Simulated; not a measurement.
Results of a calculation; reference values are marked as such.
Th+, configuration [Rn] 6d1 7s2. Code: a radial shooting solver on a logarithmic mesh with Libxc functionals. Model: scalar-relativistic Kohn-Sham, PBE, spin-polarised, spherical densities, point nucleus; open shells are filled with parallel spins first (spin-orbit coupling, left out, can overturn this in heavy ions).

Normalised radial functions P(r) = r R(r), r in bohr:

| r | 6d up |
|---|---|
| 0.002839 | 0.0001 |
| 0.00391 | 0.0003 |
| 0.005428 | 0.0006 |
| 0.007474 | 0.0014 |
| 0.01038 | 0.0032 |
| 0.01429 | 0.0071 |
| 0.01984 | 0.0153 |
| 0.02732 | 0.0307 |
| 0.03792 | 0.0579 |
| 0.05222 | 0.0955 |
| 0.07249 | 0.1327 |
| 0.09983 | 0.1350 |
| 0.1386 | 0.0596 |
| 0.1908 | -0.0858 |
| 0.2649 | -0.1966 |
| 0.3648 | -0.1186 |
| 0.5065 | 0.1388 |
| 0.6975 | 0.3144 |
| 0.9682 | 0.1684 |
| 1.333 | -0.2270 |
| 1.851 | -0.5826 |
| 2.549 | -0.6575 |
| 3.539 | -0.4861 |
| 4.873 | -0.2427 |
| 6.765 | -0.0728 |
| 9.316 | -0.0118 |
| 12.93 | -0.0008 |

6d up: eigenvalue -9.774 eV, 3 radial nodes at r = 0.160, 0.430, 1.12 bohr, <r> = 2.84 bohr, 90 % of the charge inside 4.25 bohr.

The run behind this took 0.49 s (wall time) on one thread (processor not recorded).
